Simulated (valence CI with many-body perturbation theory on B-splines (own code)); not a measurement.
## E1 transitions of Pa9+

Level of theory: relativistic CI+MBPT: four valence electrons over a frozen Dirac-Fock core [Xe] 4f14 5d10, radial functions for each j: 8 s, 8 p, 9 d, 9 f, 6 g, 3 h, 2 i, with the one-electron correlation potential Σ1 (screened to all orders), the two-electron term Σ2, the three-electron term Σ3, Breit, model QED; selected single and double excitations, second order for the rest, scaled by the run's own slope (own B-spline code, finite nucleus).

No measured spectrum was set against this ion. As an estimate, levels hold to about 250 cm⁻¹ or 0.2 % of their energy and the worst to 1 %, as in measured heavy ions of charge 2 to 7; those with d or f electrons hold less well. Core correlation moves these levels by up to 18000 cm⁻¹, and in measured spectra 5 to 20 % of such shifts remained as error; rates that hang on mixing are uncertain with them.

Lines 101 to 150 of 206 in falling wavelength, among levels below 427840 cm⁻¹, chosen from the strongest by gf and those to the six lowest levels. Wavelengths and rates use the calculated energies, so an error of 500 cm⁻¹ moves a line at 48.74 nm by 0.24 % and its rate by three times that or more. Electric multipoles are in the length gauge, E1 and E2 with the static RPA response of the core. Weak lines are less certain than strong ones. Lines between different terms over intervals too small for the method are left out, as are lines whose strength nearly cancels. Where a level lies close to another of its J and parity, the split of strength between their lines is uncertain. The highest levels of a list are the least certain.

Levels are named by their leading jj configuration (3d3/2^4 stands for four electrons in 3d with j = 3/2), which in mixed levels can hold well under half, so a name can repeat and another be missing. Letters in brackets count levels of one name in rising energy.

```tsv
λ vac (nm)	Upper	Lower	A (s⁻¹)	log gf	Branch %
48.74	(6s 6p1/2 6p3/2^2) J=2 [b]	(5f5/2 6s^2 6p1/2) J=3	3.40e+07	-2.22	0.1
46.18	(5f5/2 6s 6p1/2 6p3/2) J=4 [a]	(5f7/2 6s^2 6p1/2) J=4	1.09e+08	-1.50	40.0
46.17	(5f5/2 6s 6p1/2 6p3/2) J=3 [a]	(5f7/2 6s^2 6p1/2) J=3	7.54e+07	-1.77	12.3
46.00	(5f5/2 6s 6p1/2^2) J=2	(6s^2 6p1/2 6p3/2) J=2	6.85e+08	-0.96	52.5
45.70	(5f5/2 6s 6p1/2 6p3/2) J=3 [b]	(6s^2 6p3/2^2) J=2	1.24e+08	-1.56	3.3
45.66	(5f5/2 6s 6p1/2 6p3/2) J=2 [b]	(6s^2 6p3/2^2) J=2	4.01e+08	-1.20	5.7
45.65	(5f5/2 6s 6p1/2 6p3/2) J=2 [a]	(5f7/2 6s^2 6p1/2) J=3	2.32e+06	-3.44	0.5
45.64	(5f5/2 6s 6p1/2 6p3/2) J=4 [a]	(5f7/2 6s^2 6p1/2) J=3	7.30e+06	-2.69	2.7
45.52	(5f5/2 6s 6p1/2 6p3/2) J=3 [a]	(5f5/2 6s^2 6p1/2) J=2	1.40e+07	-2.52	2.3
45.15	(5f5/2 6s 6p1/2 6p3/2) J=1 [b]	(6s^2 6p3/2^2) J=2	3.21e+08	-1.53	8.7
45.02	(5f5/2 6s 6p1/2 6p3/2) J=2 [a]	(5f5/2 6s^2 6p1/2) J=2	3.41e+03	-6.29	0.0
45.01	(5f7/2 6s 6p1/2 6p3/2) J=1	(6s^2 6p3/2^2) J=0	4.44e+08	-1.39	3.6
44.59	(5f5/2 6s 6p1/2^2) J=2	(6s^2 6p1/2 6p3/2) J=1	1.76e+08	-1.58	13.5
44.55	(5f5/2 6s 6p1/2^2) J=3	(6s^2 6p1/2 6p3/2) J=2	3.91e+08	-1.09	22.7
44.42	(5f5/2 6s 6p1/2 6p3/2) J=1 [a]	(5f5/2 6s^2 6p1/2) J=2	3.69e+06	-3.48	1.2
44.25	(6s 6p1/2 6p3/2^2) J=2 [a]	(6s^2 6p1/2 6p3/2) J=2	2.54e+06	-3.43	0.3
44.10	(5f5/2 6s 6p1/2 6p3/2) J=4 [b]	(5f7/2 6s^2 6p1/2) J=4	2.24e+08	-1.23	29.4
43.91	(5f5/2 6s 6p1/2 6p3/2) J=3 [a]	(5f5/2 6s^2 6p1/2) J=3	3.99e+08	-1.09	65.3
43.62	(6s^2 6p1/2 6d3/2) J=2	(6s^2 6p1/2 6p3/2) J=2	1.52e+08	-1.67	4.4
43.60	(5f5/2 6s 6p1/2 6p3/2) J=4 [b]	(5f7/2 6s^2 6p1/2) J=3	5.99e+06	-2.81	0.8
43.52	(5f7/2 6s 6p1/2 6p3/2) J=3	(5f7/2 6s^2 6p1/2) J=3	3.51e+08	-1.16	20.3
43.44	(5f5/2 6s 6p1/2 6p3/2) J=2 [a]	(5f5/2 6s^2 6p1/2) J=3	2.50e+08	-1.45	53.5
43.43	(5f5/2 6s 6p1/2 6p3/2) J=4 [a]	(5f5/2 6s^2 6p1/2) J=3	1.62e+07	-2.38	5.9
42.94	(6s 6p1/2 6p3/2^2) J=2 [a]	(6s^2 6p1/2 6p3/2) J=1	5.44e+06	-3.12	0.6
42.94	(5f7/2 6s 6p1/2 6p3/2) J=3	(5f5/2 6s^2 6p1/2) J=2	6.14e+07	-1.92	3.6
42.61	(5f5/2 6s 6p1/2 6p3/2) J=3 [b]	(5f7/2 6s^2 6p1/2) J=3	5.05e+08	-1.02	13.3
42.57	(5f5/2 6s 6p1/2 6p3/2) J=2 [b]	(5f7/2 6s^2 6p1/2) J=3	2.07e+05	-4.55	0.0
42.35	(6s^2 6p1/2 6d3/2) J=2	(6s^2 6p1/2 6p3/2) J=1	3.29e+07	-2.35	1.0
42.30	(6s^2 6p3/2 6d5/2) J=2	(6s^2 6p3/2^2) J=2	5.52e+08	-1.13	5.4
42.09	(6s 6p1/2 6p3/2^2) J=3	(6s^2 6p1/2 6p3/2) J=2	8.86e+08	-0.78	52.3
42.05	(5f5/2 6s 6p1/2 6p3/2) J=3 [b]	(5f5/2 6s^2 6p1/2) J=2	1.45e+08	-1.57	3.8
42.02	(5f5/2 6s 6p1/2 6p3/2) J=2 [b]	(5f5/2 6s^2 6p1/2) J=2	2.56e+08	-1.47	3.6
41.95	(5f7/2 6s 6p1/2 6p3/2) J=2 [a]	(5f7/2 6s^2 6p1/2) J=3	6.66e+07	-2.06	1.8
41.75	(5f7/2 6s 6p1/2 6p3/2) J=4 [a]	(5f7/2 6s^2 6p1/2) J=3	2.72e+08	-1.19	33.4
41.74	(6s^2 6p3/2 6d3/2) J=3	(6s^2 6p3/2^2) J=2	3.92e+08	-1.14	1.5
41.59	(5f5/2 6s 6p1/2 6p3/2) J=1 [b]	(5f5/2 6s^2 6p1/2) J=2	3.90e+08	-1.52	10.6
41.58	(5f5/2 6s 6p1/2 6p3/2) J=4 [b]	(5f5/2 6s^2 6p1/2) J=3	1.36e+07	-2.50	1.8
41.50	(5f7/2 6s 6p1/2 6p3/2) J=3	(5f5/2 6s^2 6p1/2) J=3	8.74e+08	-0.80	50.7
41.46	(5f5/2 6s 6p1/2 6p3/2) J=3 [c]	(5f7/2 6s^2 6p1/2) J=4	6.00e+08	-0.97	6.2
41.42	(5f7/2 6s 6p1/2 6p3/2) J=2 [a]	(5f5/2 6s^2 6p1/2) J=2	1.38e+09	-0.75	38.1
41.06	(5f7/2 6s 6p1/2 6p3/2) J=4 [b]	(5f7/2 6s^2 6p1/2) J=4	9.36e+08	-0.67	32.1
41.02	(5f5/2 6s 6p1/2 6p3/2) J=3 [c]	(5f7/2 6s^2 6p1/2) J=3	7.42e+07	-1.88	0.8
40.85	(6s^2 6p1/2 6d3/2) J=1	(6s^2 6p1/2 6p3/2) J=2	3.78e+08	-1.55	0.5
40.68	(5f5/2 6s 6p1/2 6p3/2) J=3 [b]	(5f5/2 6s^2 6p1/2) J=3	6.57e+07	-1.94	1.7
40.64	(5f5/2 6s 6p1/2 6p3/2) J=2 [b]	(5f5/2 6s^2 6p1/2) J=3	2.98e+06	-3.43	0.0
40.63	(5f7/2 6s 6p1/2 6p3/2) J=4 [b]	(5f7/2 6s^2 6p1/2) J=3	2.02e+08	-1.35	6.9
40.61	(5f7/2 6s 6p1/2^2) J=3	(6s^2 6p1/2 6p3/2) J=2	8.31e+08	-0.84	21.2
40.51	(5f5/2 6s 6p1/2 6p3/2) J=3 [c]	(5f5/2 6s^2 6p1/2) J=2	8.16e+07	-1.85	0.8
40.40	(5f7/2 6s 6p1/2 6p3/2) J=5 [b]	(5f7/2 6s^2 6p1/2) J=4	5.63e+08	-0.82	44.3
40.11	(5f5/2 6s 6p1/2 6p3/2) J=4 [c]	(5f7/2 6s^2 6p1/2) J=4	4.13e+08	-1.05	3.8
```

Timing: the run behind this took 7.7 min of wall time on one thread of Intel Xeon at 2.3 GHz. The host was shared, so the time is rough.
